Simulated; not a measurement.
Reactions of C₆H₁₂, SMILES `C/C=C(\C)CC`.

Isolated molecules relaxed with PBE0-D4/def2-TZVP; ΔE leaves out vibrations. CCSD(T)/CBS is the MP2 limit (def2-TZVPP, def2-QZVPP) plus CCSD(T) − MP2 in def2-TZVPP, frozen cores. Double bonds are as drawn, so ΔE can hold a change between cis and trans. Functionals use def2-TZVPP. Elements past krypton have def2 core potentials. For Sb outer-core shells are correlated without core-valence functions, which leaves a few kJ/mol of doubt a bond. One conformer a species, not always the lowest.

```
                                                        reaction  CCSD(T)/CBS(def2) (kJ/mol)
         `C/C=C(\C)CC` + `CCCCCCCCO` → `CCCCCCCCCCO` + `C/C=C\C`                           ?
                                   `C/C=C(\C)CC` → `C=CC(C)(C)C`                           1
           `C/C=C(\C)CC` + `[SiH3]CS` → `CC[SiH2]CS` + `C/C=C\C`                         -23
                                     `C/C=C(\C)CC` → `C/C=C/CCC`                           ?
                                   `C/C=C(\C)CC` → `C/C=C/C(C)C`                           2
                                     `C/C=C(\C)CC` → `C=C(CC)CC`                           4
`C/C=C(\C)CC` + `[CH3][SbH][SH]` → `C[S][SbH][CH3]` + `C/C=C/CC`                          18
```

Task: Fill in the missing values. (An estimate is asked.)

Result: The calculation gave: `C/C=C(\C)CC` + `CCCCCCCCO` → `CCCCCCCCCCO` + `C/C=C\C`: +3.8 kJ/mol; `C/C=C(\C)CC` → `C/C=C/CCC`: +5.4 kJ/mol.

Largest T1 diagnostic: 0.012, for `[CH3][SbH][SH]`.

Wall-clock times of runs on species here (8 to 33 atoms): PBE0-D4/def2-TZVPP single point (13 runs), 1.7 to 12 s each on 2 to 10 threads, plus one NVIDIA H100 GPU for 8 of the runs; PBE0-D4/def2-TZVP vibrational analysis (4 runs), 96 s to 2.2 min each on 2 to 4 threads. They ran on various AMD EPYC, Arm Neoverse and Intel Xeon processors. The hosts and some GPUs were shared with other jobs. The program was a development build.
